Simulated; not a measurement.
Values are calculated unless marked as measured or tabulated.
Kinetic energies: the exact non-interacting value of the Kohn-Sham orbitals and orbital-free approximations, in hartree. Species: K+ [Ar]; Zn20+ [Ne]; Rf4+ [Rn] 5f14. Level of theory: non-relativistic Kohn-Sham, PBE, spin-polarised, spherical densities, point nucleus (a radial shooting solver on a logarithmic mesh with Libxc functionals). Every spin shell is full or empty, so the densities are truly spherical. Functionals are evaluated on that one density, not self-consistently.

functional           K+    Zn20+     Rf4+
exact           598.913  1552.10  34333.0
Thomas-Fermi     557.09   1453.3    32881
von Weizsacker   344.62   896.48    11124
TF + vW          901.70   2349.8    44005
TF + vW/9        595.38   1553.0    34117
TF + vW/5        626.01   1632.6    35106
Perdew 92        595.45   1553.1    34120
Pearson          590.52   1537.8    34074
LKT              769.82   2013.1    39288
PG1              736.47   1929.1    38186
Ernzerhof        598.67   1565.4    34180

Run times: 3 timed runs behind this needed 0.08 to 0.3 s of wall time each, on one thread (processor not recorded).
